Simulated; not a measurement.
Values are calculated unless marked as measured or tabulated.
Q: All-electron atom: Am+ in [Hg] 5f7 6p5.75 7s1 6f0.25 (fractional occupations, a model configuration). Level of theory: Dirac Kohn-Sham, revPBE, spin-unpolarised, spherical densities, finite nucleus; open shells fill j = l - 1/2 first; Fermi nuclear charge, rms radius 5.9048 fm (a radial shooting solver on a logarithmic mesh with Libxc functionals). Some entries of the table are withheld. Estimate them.

orbital,occ.,eigenvalue (hartree),<r> (bohr)
1s1/2,2,(1),0.01302
2s1/2,2,-869.3574,0.05379
2p1/2,2,-840.2626,0.04333
2p3/2,4,-675.1139,0.05398
3s1/2,2,-221.8848,0.1402
3p1/2,2,-208.3939,0.1314
3p3/2,4,-170.0217,0.1505
3d3/2,4,-148.5131,0.1295
3d5/2,6,-140.8681,0.1351
4s1/2,2,-57.75160,0.3039
4p1/2,2,-51.56350,0.3015
4p3/2,4,-41.39824,0.3387
4d3/2,4,-31.51811,0.3341
4d5/2,6,-29.66778,0.3451
4f5/2,6,-16.66389,0.3313
4f7/2,8,-16.16845,0.3367
5s1/2,2,-13.15938,0.6273
5p1/2,2,-10.69119,0.6498
5p3/2,4,-8.19688,0.7295
5d3/2,4,-4.56845,(2)
5d5/2,6,-4.19741,(3)
6s1/2,2,-2.14551,1.391
6p1/2,2,(4),1.555
6p3/2,3.75,(5),1.809
5f5/2,6,-0.40041,1.316
7s1/2,1,-0.36502,3.646
5f7/2,1,-0.35781,1.366
6f5/2,0.25,-0.06516,11.05
6f7/2,0,-0.06501,11.09

A: 
(1) 1s1/2 eigenvalue (hartree): -4596.870
(2) 5d3/2 <r> (bohr): 0.8098
(3) 5d5/2 <r> (bohr): 0.8379
(4) 6p1/2 eigenvalue (hartree): -1.43080
(5) 6p3/2 eigenvalue (hartree): -1.04042

Cost: the run behind this took 0.36 s of wall time on one thread (processor not recorded).
